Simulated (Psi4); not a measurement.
C₃H₅, doublet, at a GFN2-xTB geometry.

Input for Psi4:
```
memory 2 GB

molecule {
0 2
  C    -0.01011930    0.88481522   -0.03777061
  C     0.76315111   -0.35067630    0.05689274
  C    -0.75522711   -0.36829202    0.05102229
  H    -0.01634672    1.66492132   -0.76796371
  H     1.31462689   -0.70645278   -0.80771786
  H     1.25200813   -0.59394256    0.99113267
  H    -1.24551713   -0.62291802    0.98147659
  H    -1.29159938   -0.73668936   -0.81779420
}

set basis sto-3g
set reference uhf
set freeze_core true
set mp2_type conv
set scf_type pk
set puream true
set d_convergence 1e-8

energy('ccsd(t)')
print_variables()
```

Question: What nuclear repulsion energy does CCSD(T)/STO-3G run with Psi4 give?

Answer: 69.5476 Eh

Question: Predict the total energy from CCSD(T)/STO-3G.

Answer: -115.198428 Ha

These values belong to the state on which the SCF converged, which isn't shown to be the lowest.
